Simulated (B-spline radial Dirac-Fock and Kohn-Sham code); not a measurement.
# Compton profile of Sg⁸¹⁺

System: the Sg⁸¹⁺ ion, 1s2 2s2 2p6 3s2 3p6 3d7 (predicted ground configuration).

Calculated with a radial B-spline solver, using the impulse approximation on Dirac-Fock densities. pz is in atomic units of momentum; subshell profiles are per electron, for a selection of subshells; open shells are spread over both j values by their weights.

| pz | J total | J 2p1/2 | J 3p1/2 | J 3p3/2 | J 3d5/2 |
| --- | --- | --- | --- | --- | --- |
| 7 | 0.4747 | 0.00989 | 0.0249 | 0.0279 | 0.0199 |
| 10 | 0.4250 | 0.00984 | 0.0225 | 0.0237 | 0.0195 |
| 15 | 0.3243 | 0.00964 | 0.0155 | 0.0136 | 0.0172 |
| 20 | 0.2325 | 0.00921 | 0.00829 | 0.00574 | 0.0130 |
| 30 | 0.1200 | 0.00767 | 0.00170 | 0.00156 | 0.00513 |
| 40 | 0.06707 | 0.00573 | 0.000972 | 0.00145 | 0.00162 |
| 60 | 0.02525 | 0.00267 | 0.000757 | 0.000647 | 0.000164 |
| 100 | 0.006799 | 0.000549 | 0.000180 | 6.78e-05 | 4.04e-06 |

Problem. What is the peak value J(0), and which subshell contributes most to it?

Solution. J(0) = 0.5236. The 3p3/2 subshell gives the largest part, 23 %.

Mean momentum ⟨p⟩ by subshell (a.u.): 1s1/2 152, 2s1/2 53.8, 2p1/2 68.8, 2p3/2 49.2, 3s1/2 26.7, 3p1/2 31.5, 3p3/2 25.9, 3d3/2 30.8, 3d5/2 29.3.
